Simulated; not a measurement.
Program: an electronic-structure code.

input.yaml

```yaml
crystal:
  periodic: [false, false, false]
  atoms:
    - { symbol: B, position_ang: [0.012973, 0.112264, 0.139244] }
    - { symbol: F, position_ang: [0.166746, -0.6888, 1.250337] }
    - { symbol: F, position_ang: [1.112384, 0.134959, -0.691239] }
    - { symbol: H, position_ang: [-1.063104, 0.048552, -0.411932] }
    - { symbol: "N", position_ang: [0.043813, 1.68864, 0.825254] }
    - { symbol: H, position_ang: [0.943927, 1.827983, 1.288456] }
    - { symbol: H, position_ang: [-0.063152, 2.410656, 0.112242] }
    - { symbol: H, position_ang: [0.162973, 0.212264, 0.139244] }
basis:
  gaussian: { orbitals: "6-31G*" }
hamiltonian:
  xc: b3lyp
neb:
  order_check: false
  images: 7
  f_tol: 0.03
  max_iterations: 8
  final_atoms:
    - { symbol: B, position_ang: [0.12745121, 0.60016083, -0.3674577] }
    - { symbol: F, position_ang: [-0.50420665, -0.27903097, 2.26646883] }
    - { symbol: F, position_ang: [1.23040885, -0.11723236, -0.57796964] }
    - { symbol: H, position_ang: [-0.90331484, 0.27963847, -0.87011155] }
    - { symbol: "N", position_ang: [0.20924723, 1.74648321, 0.46546064] }
    - { symbol: H, position_ang: [1.10702964, 2.12575468, 0.74574137] }
    - { symbol: H, position_ang: [-0.5395188, 2.42676116, 0.4856621] }
    - { symbol: H, position_ang: [-0.26749563, 0.55596598, 1.88510595] }
  initial_path: idpp
```

Launched with:

```bash
$ dft run input.yaml --threads 1 --pin off --max-ram 2048MiB --backend cpu --events-out ev --progress --plain --runs-dir out
```

**Question.** What happens when this is run, and what is wrong with the input?

**Answer.** The last atom was typed 0.18 Å from the first. The program accepted the input, but its numbers aren't properties of this system. The calculation hadn't finished when its time ran out.

```
WARN: NEB end point (image 0): max|allowed force component| = 1.381e3 eV/Å (the criterion of neb.relax_end_points is 1.000e-2). That is over neb.f_tol: it is no minimum, so the barrier can be far off. Relax it first
NEB end point (image 8): max|allowed force component| = 1.849e-2 eV/Å (the criterion of neb.relax_end_points is 1.000e-2)
NEB iter   1: max|band force component| = 8.840e1 eV/Å  barrier→ = 0.0000 eV  barrier← = 200.6930 eV  Δτ_max = 0.2000 Å  (225 SCF iters)
NEB iter   2: max|band force component| = 4.025e1 eV/Å  barrier→ = 0.0000 eV  barrier← = 200.6930 eV  Δτ_max = 0.2000 Å  (213 SCF iters)
NEB iter   3: max|band force component| = 1.876e1 eV/Å  barrier→ = 0.0000 eV  barrier← = 200.6930 eV  Δτ_max = 0.1777 Å  (197 SCF iters)
NEB iter   4: max|band force component| = 9.863e0 eV/Å  barrier→ = 0.0000 eV  barrier← = 200.6930 eV  Δτ_max = 0.1903 Å  (191 SCF iters)
NEB iter   5: max|band force component| = 6.824e0 eV/Å  barrier→ = 0.0000 eV  barrier← = 200.6930 eV  Δτ_max = 0.1935 Å  (188 SCF iters)
NEB iter   6: max|band force component| = 5.014e0 eV/Å  barrier→ = 0.0000 eV  barrier← = 200.6930 eV  Δτ_max = 0.1898 Å  (198 SCF iters)
NEB iter   7: max|band force component| = 9.927e0 eV/Å  barrier→ = 0.0000 eV  barrier← = 200.6930 eV  Δτ_max = 0.1034 Å  (193 SCF iters)
Error: SIGTERM received: run cancelled behind 399 evaluations of the mean field
```

Timing: the B3LYP/6-31G* path search behind this (8 atoms in its input) was stopped at its time limit after 90 s of wall time on one thread of Arm Neoverse V2, with a peak memory of 0.12 GiB. The host was shared, and the program was a development build.
